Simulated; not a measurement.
The program was given this input:
Input:
```yaml
crystal:
  periodic: [false, false, false]
  atoms:
    - {symbol: C, position_ang: [0.05077793, 0.58558918, 0.01134278]}
    - {symbol: O, position_ang: [0.06582174, -0.59411259, -0.01340927]}
    - {symbol: H, position_ang: [-0.83124157, 1.23936563, 0.03921745]}
basis:
  gaussian:
    orbitals: 6-311G__.json
magnetization: {spin_polarized: true, initial_magnetization: 1}
correlation: {method: ccsd, diis_vectors: 2}
```
The basis file holds 6-311G** in the JSON format of the Basis Set Exchange.

Problem. Predict the T1 diagnostic from CCSD/6-311G** in the program.

Solution. 0.024

Problem. Give the MP2 correlation energy at the level CCSD/6-311G**.

Solution. -0.3145 Eh

Problem. What is the computed total energy (CCSD/6-311G**)?

Solution. -113.6020 Eh

Problem. Predict the coupled-cluster correlation energy (without the perturbative part) from CCSD/6-311G**.

Solution. -0.3235 Eh
